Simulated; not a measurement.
`N#CCC#N` + `C[SiH](F)Cl` → `C[Si](F)(Cl)C#N` + `CC#N`  (formal exchange of groups at a C–C bond)

Program: an electronic-structure code. Geometries: PBE0-D4/def2-TZVP. ΔE: electronic, gas phase. CCSD(T)/CBS adds triple-zeta CCSD(T) − MP2 to the extrapolated MP2 energy (def2 sets, frozen cores). This one scheme is used for every species. Functionals use def2-TZVPP. B3LYP here is the variant with VWN-RPA as its local correlation; programs differ in this.

| level | ΔE (kJ/mol) | difference from CCSD(T)/CBS |
| --- | --- | --- |
| PBE-D4 | -80.2 | 4.9 |
| revPBE-D4 | -81.4 | 3.7 |
| r2SCAN-D4 | -87.1 | -2.0 |
| B97M-V | -88.6 | -3.5 |
| B3LYP-D4 | -84.4 | 0.7 |
| r2SCAN0-D4 | -85.8 | -0.7 |
| B2PLYP | -83.6 | 1.5 |
| PBE0 | -79.1 | 6.0 |
| r2SCANh | -85.9 | -0.8 |
| LC-ωPBE | -79.1 | 6.0 |
| RPA@PBE/def2-TZVPP | -81.4 | 3.7 |
| CCSD/def2-SVP | -73.9 | 11.2 |
| HF/def2-QZVPP | -82.0 | 3.1 |
| MP2/def2-QZVPP | -86.4 | -1.3 |
| SCS-MP2/def2-QZVPP | -84.2 | 0.9 |
| CCSD/CBS(def2) | -84.1 | 1.0 |
| CCSD(T)/CBS | -85.1 | 0 |

Largest T1 diagnostic among the species: 0.014.

The D4 term adds −3.4 kJ/mol with B3LYP and −2.0 kJ/mol with PBE0; it sums over pairs of atoms, weighted by their polarisabilities, and B3LYP, whose exchange is more repulsive, gets the larger term. At CCSD(T), def2-SVP lies +10.7 kJ/mol from the extrapolated value and def2-TZVPP +0.7 kJ/mol.

CCSD(T)/CBS has its own doubt, a few kJ/mol and more with outer-core shells, so smaller differences from it don't rank the levels.

Wall-clock times of runs on species here (6 to 9 atoms): LC-wPBE/def2-TZVPP single point (3 runs), 0.6 to 3.7 s each on 2 to 4 threads; PBE0-D4/def2-TZVP vibrational analysis (4 runs), 12 s to 1.8 min each on 2 to 4 threads, plus one NVIDIA H100 GPU for one of the runs. They ran on various AMD EPYC, Arm Neoverse and Intel Xeon processors (where recorded). Some hosts and some GPUs were shared with other jobs. The program was a development build.
